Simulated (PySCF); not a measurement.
4-bromobuta-1,2-diene (C4H5Br), SMILES C=C=CCBr. Atoms are numbered in the order given.

```xyz
10

C      3.4300    -0.2371     0.7513
C      2.2103    -0.6457     0.5110
C      0.9802    -1.0519     0.2803
C     -0.2198    -0.3955     0.8666
Br    -1.3222     0.4782    -0.5341
H      3.9169     0.5040     0.1058
H      4.0058    -0.6232     1.6009
H      0.8112    -1.9134    -0.3803
H     -0.9035    -1.1170     1.3333
H      0.0416     0.3949     1.5804
```

The structure is a stationary point at r2SCAN-D4/def2-SVP. One conformer was computed; it need not be the lowest.

All values below come from PBE/def2-TZVP (PySCF).

ESP charges are fitted to the potential on shells at 1.4 to 2.0 van der Waals radii. Atomic charges (e):

```json
[
 {"atom": "C1", "meta-Löwdin": "-0.30", "IAO": "-0.36", "Löwdin": "-0.20", "ESP fit": "-0.54"},
 {"atom": "C2", "meta-Löwdin": "…", "IAO": "0.04", "Löwdin": "-0.08", "ESP fit": "0.12"},
 {"atom": "C3", "meta-Löwdin": "…", "IAO": "-0.20", "Löwdin": "-0.21", "ESP fit": "-0.16"},
 {"atom": "C4", "meta-Löwdin": "-0.19", "IAO": "-0.28", "Löwdin": "-0.42", "ESP fit": "-0.23"},
 {"atom": "Br5", "meta-Löwdin": "…", "IAO": "-0.09", "Löwdin": "0.19", "ESP fit": "-0.15"},
 {"atom": "H6", "meta-Löwdin": "…", "IAO": "0.18", "Löwdin": "0.14", "ESP fit": "0.24"},
 {"atom": "H7", "meta-Löwdin": "…", "IAO": "0.18", "Löwdin": "0.14", "ESP fit": "0.22"},
 {"atom": "H8", "meta-Löwdin": "0.14", "IAO": "0.17", "Löwdin": "0.16", "ESP fit": "0.16"},
 {"atom": "H9", "meta-Löwdin": "0.15", "IAO": "0.18", "Löwdin": "0.14", "ESP fit": "0.16"},
 {"atom": "H10", "meta-Löwdin": "0.15", "IAO": "0.18", "Löwdin": "0.14", "ESP fit": "0.18"}
]
```

### Question
Fill in the missing entries. (The exact figures need the calculation; the answer reports its results.)

### Answer

- C2, meta-Löwdin: 0.04
- C3, meta-Löwdin: -0.16
- Br5, meta-Löwdin: -0.12
- H6, meta-Löwdin: 0.15
- H7, meta-Löwdin: 0.15

Computed Mayer and Wiberg (Löwdin basis) orders of the bonds:
```csv
bond,Mayer,Wiberg
C1–C2,1.97,2.19
C2–C3,1.90,1.99
C3–C4,1.00,1.31
C4–Br5,0.99,1.48
C1–H6,0.92,0.86
C1–H7,0.92,0.86
C3–H8,0.93,0.80
C4–H9,0.94,0.87
C4–H10,0.95,0.87
```
